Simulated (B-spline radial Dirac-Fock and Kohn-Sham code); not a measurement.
Core and valence levels of Sg⁶⁷⁺

System: Sg⁶⁷⁺ in the configuration [Kr] 4d3 (predicted ground configuration); nuclear rms radius 5.9666 fm (A = 269).

The computed values come from a B-spline atomic structure program: relaxed Dirac-Fock hole states (ΔSCF) with Breit and QED corrections and a finite nucleus. Correlation energy is missing from these numbers. Energies are counted from the vacuum level.

All terms are in eV, carry their sign (relaxation lowers the binding energy) and add up to the binding energy; ⟨r⟩ is the mean radius of the orbital in the initial state.

```
  subshell  −ε (Koopmans)  relaxation    Breit      QED  binding energy  ⟨r⟩ (bohr)
    K (1s)       170290.9      -77.49  -803.40  -429.48        168980.5       0.011
   L1 (2s)        37259.8      -30.39  -110.54   -78.74         37040.2       0.045
L2 (2p1/2)        36247.8      -37.14  -181.42   -12.93         36016.3       0.035
L3 (2p3/2)        28258.8      -27.99   -84.80   -11.61         28134.4       0.048
   M1 (3s)        12843.0       -7.74   -25.35   -18.67         12791.3       0.116
M2 (3p1/2)        12386.2       -9.06   -40.77    -3.67         12332.7       0.108
M3 (3p3/2)        10405.9       -6.49   -18.58    -3.56         10377.3       0.129
M4 (3d3/2)         9725.8       -8.81   -17.28     1.02          9700.7       0.110
M5 (3d5/2)         9363.5       -7.89   -11.84     0.20          9344.0       0.116
   N1 (4s)         6036.8       -1.18    -8.51    -6.17          6020.9       0.235
N2 (4p1/2)         5816.7       -1.38   -13.23    -1.17          5800.9       0.230
N3 (4p3/2)         5148.4       -0.98    -5.94    -1.23          5140.2       0.260
 N4,5 (4d)         4777.1       -1.08    -4.20     0.13          4772.0       0.254
```

For the deepest level, K (1s), the Breit terms make up -0.475 % of the binding energy, QED -0.254 % and orbital relaxation -0.046 %.

Spin-orbit splittings: 2p 7881.9 eV, 3p 1955.4 eV, 3d 356.7 eV, 4p 660.6 eV.

Going to the tabulated ground configuration of the next ion removes an electron from N4,5 (4d), computed at 4772.0 eV. NIST lists 4840 ± 40 eV as the ionisation energy of this species (theoretical), +68.00 eV from the computed value. Where a p, d or f shell is open in either ion the computed value averages over both j values and all terms, while the table refers to the lowest levels; that difference holds spin-orbit splitting (largest in heavy or highly charged ions), term energies where several electrons share open shells, and correlation, and it can reach 10 % or more.
